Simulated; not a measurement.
[SnH5]- (SnH5⁻). Charge -1, multiplicity 1. Geometry relaxed at PBE0-D4/def2-TZVPD.

```xyz
6

Sn    0.0000    0.0000    0.0000
H    -1.5662   -0.5106    0.8982
H     1.5665    0.5105   -0.8978
H    -0.0630   -1.4855   -0.9545
H     0.8722    0.0270    1.5363
H    -0.8095    1.4587   -0.5821
```

In the def2 sets Sn takes a core potential; there is no spin–orbit coupling.

Question: Estimate the harmonic wavenumbers at RKS PBE0-D4/def2-TZVPD (unscaled). Is this a minimum?

Answer: 423, 424, 736, 736, 752, 934, 935, 1176, 1311, 1670, 1670, 1708 cm⁻¹. Yes, no mode is imaginary beyond noise. Zero-point energy 74.6 kJ/mol. Hardware: 4 threads of Arm Neoverse V2 on a shared host. Wall time 15 s.
